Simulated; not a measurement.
The O8–H9 bond of CH7BO (SMILES BC.O) is stretched (multiplicity 1, the rest rigid).
Geometry at rest (charge 0, multiplicity 1):
```xyz
10

B      0.672    -0.245    -0.232
H      1.318    -0.979     0.468
H      1.326     0.525    -0.895
C     -0.642    -0.831    -0.901
H     -1.271    -0.073    -1.384
H     -1.269    -1.396    -0.205
H     -0.349    -1.526    -1.695
O      0.048     0.854     1.027
H     -0.453     1.560     0.597
H      0.807     1.266     1.460
```

Cores are frozen in the correlated methods.

The values were computed with an electronic-structure code.

FIC-MRCISD+Q on CASSCF(4,3)/cc-pVDZ, total energies (hartree):

```
R (Å)       CASSCF       MRCISD  weight c² of the reference
-----  -----------  -----------  --------------------------
0.967  -141.503321  -141.925233                     0.88490
1.692  -141.384405  -141.797444                     0.88342
3.094  -141.339903  -141.744555                     0.88370
```

### Question
Add the Davidson correction (E_MRCISD − E_CASSCF)(1 − c²)/c² and give the energies above the first point at the three levels.

### Answer

Corrections (hartree): -0.054880, -0.054509, -0.053253. Above the first point (kcal/mol):
- R = 1.692 Å: CASSCF 74.6, MRCISD 80.2, with the correction 80.4
- R = 3.094 Å: CASSCF 102.5, MRCISD 113.4, with the correction 114.4

Doubts at one or more of the structures used: active orbitals that take no part (FIC-MRCISD+Q on CASSCF(4,3)/cc-pVDZ).
